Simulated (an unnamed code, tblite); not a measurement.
Removing and adding an electron: (Me2Ga-mu-NCS)2 (C6H12Ga2N2S2). Charge 0, multiplicity 1. Geometry: r2SCAN-D4/def2-SVP. The unnamed code, gas phase; energy differences of separate SCF runs; the oxidised species was run as a doublet alone; the reduced species was run as a doublet alone.

```xyz
24

Ga   -1.2691    0.8326    0.2664
C    -2.1397    1.4337   -1.3791
C    -1.6595    1.0562    2.1702
N     0.7557    1.1431    0.0296
C     1.4279    2.1572    0.0591
S     2.2971    3.4684    0.0973
Ga    1.2691   -0.8324   -0.2673
C     2.1463   -1.4487    1.3690
C     1.6510   -1.0396   -2.1747
N    -0.7542   -1.1441   -0.0193
C    -1.4250   -2.1594   -0.0376
S    -2.2925   -3.4720   -0.0616
H    -3.1560    1.0136   -1.4566
H    -2.2233    2.5325   -1.4006
H    -1.5640    1.1119   -2.2606
H    -2.6560    0.6556    2.4156
H    -0.9130    0.5280    2.7822
H    -1.6439    2.1222    2.4481
H     1.5996   -1.0965    2.2565
H     2.1851   -2.5492    1.3998
H     3.1794   -1.0706    1.4251
H     0.8807   -0.5382   -2.7797
H     2.6295   -0.6000   -2.4258
H     1.6746   -2.1044   -2.4560
```

The xTB rows come from tblite.

```
           level  −HOMO (eV)  vertical IE (eV)  −LUMO (eV)  vertical EA (eV)  HOMO–LUMO gap (eV)  IE − EA (eV)                       remarks
        GFN1-xTB       10.64             12.75        6.92              4.70                3.72          8.06                             –
        GFN2-xTB       10.77             12.65        7.45              5.38                3.32          7.27                             –
 PBE-D4/def2-SVP        6.00              8.02        2.17              0.10                3.83          7.92  HOMO above zero (-1 doublet)
PBE0-D4/def2-SVP        7.20              8.63        1.41              0.01                5.79          8.62  HOMO above zero (-1 doublet)
```

   A HOMO above zero means that the electron is unbound at that level or that self-interaction error raises the level; the energy of removing that electron tells which. Raw xTB energy differences between charge states are shifted by several eV; the methods need an empirical correction for them. Sets without diffuse functions give affinities that are too small.

Wall times with 24 atoms in the input: PBE-D4/def2-SVP single point in the unnamed code (3 runs), 8 to 17 s each on 4 threads; PBE0-D4/def2-SVP single point in the unnamed code (3 runs), 15 to 34 s each on 4 threads. They ran on Arm Neoverse V2. The times give a sense of scale, and aren't a controlled comparison. The hosts were shared with other jobs. The unnamed code was a development build.
